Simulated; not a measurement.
Species: Be2+. Configuration: [He] (the NIST ground configuration). Method: scalar-relativistic Kohn-Sham, SOGGA, spin-polarised, spherical densities, finite nucleus; Fermi nuclear charge, rms radius 2.519 fm; computed with a radial shooting solver on a logarithmic mesh with Libxc functionals.

Radial electron density D(r) = 4 pi r^2 rho(r):

r (bohr),D(r) (e/bohr)
0.01363,0.07201
0.01587,0.09585
0.01848,0.1272
0.02169,0.1707
0.02525,0.2249
0.02963,0.2990
0.03449,0.3897
0.04015,0.5048
0.04712,0.6576
0.05485,0.8380
0.06437,1.070
0.07494,1.334
0.08724,1.640
0.1024,2.005
0.1192,2.382
0.1399,2.792
0.1628,3.168
0.1895,3.495
0.2224,3.746
0.259,3.853
0.3039,3.791
0.3538,3.553
0.4118,3.149
0.4833,2.587
0.5626,1.990
0.6603,1.376
0.7686,0.8768
0.8948,0.4990
1.05,0.2395
1.222,0.1018
1.435,0.03404
1.67,0.009679

D(r) has 1 maximum, at r = 0.267 bohr.

Run time: the calculation behind this needed 0.06 s of wall time on one thread (processor not recorded).
